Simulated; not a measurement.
Values are calculated unless marked as measured or tabulated.
Np19+, 74 electrons, occupied as [Xe] 4f14 5d6 (the NIST ground configuration). Level of theory: non-relativistic Kohn-Sham, PBE, spin-polarised, spherical densities, point nucleus; open shells are filled with parallel spins first (spin-orbit coupling, left out, can overturn this in heavy ions); relativity is left out, which matters for an element this heavy (a radial shooting solver on a logarithmic mesh with Libxc functionals).

Normalised radial functions P(r) = r R(r), r in bohr:

r          5s down    6s up  6s down
0.0005383   0.0407   0.0247   0.0246
0.0007122   0.0530   0.0322   0.0320
0.0009424   0.0686   0.0417   0.0414
0.001257    0.0888   0.0540   0.0536
0.001663    0.1130   0.0686   0.0682
0.0022      0.1418   0.0861   0.0856
0.002911    0.1747   0.1061   0.1055
0.003852    0.2098   0.1274   0.1267
0.005138    0.2438   0.1481   0.1472
0.006798    0.2671   0.1622   0.1613
0.008995    0.2689   0.1632   0.1623
0.0119      0.2333   0.1416   0.1407
0.01575     0.1440   0.0873   0.0867
0.021      -0.0120  -0.0076  -0.0076
0.02779    -0.2079  -0.1266  -0.1259
0.03677    -0.3844  -0.2335  -0.2322
0.04865    -0.4310  -0.2609  -0.2594
0.06489    -0.2293  -0.1365  -0.1357
0.08585     0.1932   0.1213   0.1206
0.1136      0.5749   0.3495   0.3474
0.1503      0.5010   0.2922   0.2904
0.1989     -0.1530  -0.1169  -0.1164
0.2652     -0.8276  -0.5010  -0.4981
0.3509     -0.6184  -0.2873  -0.2853
0.4643      0.4610   0.4127   0.4108
0.6144      1.3739   0.7081   0.7030
0.8129      1.3114   0.0081   0.0097
1.084       0.6297  -0.9703  -0.9634
1.435       0.1572  -1.0500  -1.0531
1.898       0.0175  -0.4719  -0.4778
2.511       0.0007  -0.0881  -0.0908
3.323       0.0000  -0.0058  -0.0061

5s down: eigenvalue -605.73 eV, 4 radial nodes at r = 0.0206, 0.0764, 0.189, 0.417 bohr, <r> = 0.713 bohr, 90 % of the charge inside 0.995 bohr. 6s up (empty): eigenvalue -323.21 eV, 5 radial nodes at r = 0.0206, 0.0761, 0.186, 0.397, 0.815 bohr, <r> = 1.26 bohr, 90 % of the charge inside 1.73 bohr. 6s down (empty): eigenvalue -320.62 eV, 5 radial nodes at r = 0.0206, 0.0761, 0.186, 0.397, 0.815 bohr, <r> = 1.26 bohr, 90 % of the charge inside 1.73 bohr.

Timing: the calculation behind this took 0.25 s of wall time on one thread (processor not recorded).
